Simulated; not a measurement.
Results of a calculation; reference values are marked as such.
Exchange energies: the exact (Fock) value of the Kohn-Sham orbitals and density-functional approximations, as 100 (|E| - |E exact|)/|E exact|, negative where the magnitude is too small. Species: Sb3+ [Kr] 4d10 5s2; N [He] 2s2 2p3; Pm20+ [Kr] 4d5; Tl16+ [Kr] 4d10 4f14 5s2 5p3; Ne [Ne]. Code: a radial shooting solver on a logarithmic mesh with Libxc functionals. Model: non-relativistic Kohn-Sham, exchange-only PBE, spin-polarised, spherical densities, point nucleus. Every spin shell is full or empty, so the densities are truly spherical. Functionals are evaluated on that one density, not self-consistently.

| functional | Sb3+ | N | Pm20+ | Tl16+ | Ne |
|---|---|---|---|---|---|
| exact (hartree) | -162.906 | -6.55837 | -199.502 | -340.381 | -12.0195 |
| LDA | -4.83 | -10.51 | -4.82 | -3.88 | -8.68 |
| B88 | +0.03 | +0.07 | -0.01 | +0.08 | +0.49 |
| PBE | -0.42 | -0.58 | -0.47 | -0.33 | -0.09 |
| PBEsol | -2.25 | -4.32 | -2.26 | -1.81 | -3.44 |
| revPBE | -0.28 | +0.26 | -0.32 | -0.23 | +0.48 |
| PW91 | 0.00 | -0.21 | -0.06 | +0.05 | +0.31 |
| B86b | 0.00 | +0.18 | -0.06 | +0.01 | +0.61 |
| EV93 | -0.28 | +3.27 | -0.30 | -0.42 | +2.49 |
| APBE | +0.31 | +0.81 | +0.24 | +0.26 | +1.18 |
| r2SCAN | -0.10 | +0.06 | -0.15 | -0.19 | +0.45 |
| Tao-Mo | -0.81 | +0.48 | -0.85 | -0.83 | +0.59 |
| TASK | -2.22 | -2.49 | -2.12 | -1.82 | -2.45 |
| MVS | +0.07 | -0.10 | +0.02 | +0.06 | +0.23 |

Cost: 5 timed runs behind this needed 0.08 to 0.22 s of wall time each (median 0.16 s), on one thread (processor not recorded).
